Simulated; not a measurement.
Reaction (formal exchange of groups at a Ga–Zn bond): `[F][GaH][ZnH]` + `FBr` → `[F][GaH][Br]` + `[F][ZnH]`

Isolated molecules relaxed with PBE0-D4/def2-TZVP; ΔE leaves out vibrations. CBS: MP2 limit from def2 TZ/QZ plus the TZ coupled-cluster correction, frozen cores. Functionals use def2-TZVPP. B3LYP here is the variant with VWN-RPA as its local correlation; programs differ in this. HSE06 is defined as in plane-wave codes. For Br, Ga outer-core shells are correlated without core-valence functions, which leaves a few kJ/mol of doubt a bond. Scalar relativity is left out up to krypton.

| level | ΔE (kJ/mol) | difference from CCSD(T)/CBS |
| --- | --- | --- |
| LDA (SPW92) | -394.3 | 25.1 |
| PBE-D4 | -382.0 | 37.4 |
| revPBE-D4 | -379.0 | 40.4 |
| BLYP-D4 | -377.2 | 42.2 |
| r2SCAN-D4 | -416.4 | 3.0 |
| B97M-V | -400.1 | 19.3 |
| PBE0-D4 | -401.9 | 17.5 |
| r2SCANh-D4 | -420.1 | -0.7 |
| r2SCAN0-D4 | -425.9 | -6.5 |
| HSE06-D4 | -402.4 | 17.0 |
| BHLYP-D4 | -417.1 | 2.3 |
| ωB97X-V | -407.9 | 11.5 |
| ωB97M-V | -402.7 | 16.7 |
| B2PLYP | -412.1 | 7.3 |
| PBE-QIDH | -429.5 | -10.1 |
| PBE | -381.5 | 37.9 |
| BLYP | -375.9 | 43.5 |
| r2SCAN | -416.3 | 3.1 |
| B3LYP | -393.1 | 26.3 |
| r2SCANh | -420.1 | -0.7 |
| r2SCAN0 | -425.8 | -6.4 |
| HSE06 | -401.9 | 17.5 |
| BHLYP | -416.1 | 3.3 |
| CAM-B3LYP | -404.5 | 14.9 |
| RPA@PBE/def2-TZVPP | -392.8 | 26.6 |
| HF/def2-SVP | -445.0 | -25.6 |
| MP2/def2-SVP | -446.2 | -26.8 |
| CCSD/def2-SVP | -425.9 | -6.5 |
| CCSD(T)/def2-SVP | -420.1 | -0.7 |
| HF/def2-TZVPP | -441.5 | -22.1 |
| MP2/def2-TZVPP | -441.4 | -22.0 |
| SCS-MP2/def2-TZVPP | -427.3 | -7.9 |
| CCSD/def2-TZVPP | -422.3 | -2.9 |
| CCSD(T)/def2-TZVPP | -418.3 | 1.1 |
| HF/def2-QZVPP | -442.1 | -22.7 |
| MP2/def2-QZVPP | -442.3 | -22.9 |
| SCS-MP2/def2-QZVPP | -428.9 | -9.5 |
| HF/CBS(def2) | -442.2 | -22.8 |
| MP2/CBS(def2) | -442.5 | -23.1 |
| CCSD/CBS(def2) | -423.4 | -4.0 |
| CCSD(T)/CBS | -419.4 | 0 |

Largest T1 diagnostic among the species: 0.018.

From r2SCAN to r2SCAN0 (25 % exact exchange), in def2-TZVPP and without D4, ΔE moves by −9.5 kJ/mol. Leaving LDA and LC-ωPBE aside and taking each functional with its dispersion term where it has one, the values spread over 52.4 kJ/mol, from PBE-QIDH to BLYP-D4. LDA lies −12.8 kJ/mol from PBE without D4.

Wall times of runs on species here (2 to 5 atoms): LC-wPBE/def2-TZVPP single point (3 runs), 0.5 to 2.1 s each; PBE0-D4/def2-TZVPP single point (4 runs), 0.45 to 3.7 s each; r2SCANh-D4/def2-TZVPP single point (4 runs), 0.85 to 7 s each; HSE06-D4/def2-TZVPP single point, 4.2 s; wB97M-V/def2-TZVPP single point (4 runs), 1.6 to 16 s each; PBE0-D4/def2-TZVP vibrational analysis (4 runs), 7 to 91 s each. They ran on 2 threads of AMD EPYC 7R13 or Arm Neoverse V2 (where recorded). Some hosts were shared with other jobs. The program was a development build.
